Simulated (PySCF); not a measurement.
Values are calculated unless marked as measured or tabulated.
# SiGe2H6F

SiGe2H6F is a small molecule (built as: Ge site whose three back bonds go to SiH3, GeH3, F), neutral, doublet. The structure, one conformer, was relaxed in the gas phase by PBE0-D3(BJ)/def2-SVP. No frequency run checks that it is a minimum.

SMILES: [F][Ge]([SiH3])[GeH3]

```tsv
atom	x (Å)	y (Å)	z (Å)
Ge1	0.003	-1.071	0.260
Si2	-2.003	0.236	0.493
Ge3	2.058	0.153	-0.252
F4	-0.262	-2.114	-1.138
H5	-1.779	1.178	1.632
H6	-2.294	1.015	-0.751
H7	-3.156	-0.659	0.803
H8	3.240	-0.828	-0.322
H9	2.307	1.174	0.874
H10	1.928	0.891	-1.598
```

EPR values by unrestricted B3LYP, IGLO-III on F Si, def2-TZVP-core on Ge, pcH-1 on H (-core: s and p functions uncontracted, three tight s functions added).

Q: Predict g and the largest hyperfine couplings. Where does the spin sit?

A: g = 1.9879, 2.0025, 2.0342. The spin sits on Ge1 (76 %, bonded to 1 F + 1 Ge + 1 Si) by Mulliken populations.
```csv
atom,isotope,isotropic (MHz),"dipolar, principal values (MHz)"
F4,19F,92.9,"-126.4, -118.6, 245.0"
Ge1,73Ge,-178.9,"-59.7, 29.8, 29.9"
Si2,29Si,-67.2,"-20.9, 9.1, 11.8"
H10,1H,72.7,"-2.1, -0.1, 2.2"
H6,1H,65.5,"-2.8, 0.2, 2.6"
Ge3,73Ge,-26.0,"-7.8, 3.3, 4.4"
```

Q: How do the isotropic couplings move with BHandHLYP?

A: F4 92.9 to 122.2 MHz, Ge1 -178.9 to -197.2 MHz, Si2 -67.2 to -65.9 MHz, H10 72.7 to 70.4 MHz.

Hyperfine couplings lack scalar relativity, which matters from Cu on.

Time and hardware: of two timed runs behind this (inputs of 10 atoms), the shorter took 2.6 min of wall time and the longer 2.8 min, on one thread of Intel Xeon 6975P-C. The hosts were shared with other jobs, which can slow a run.
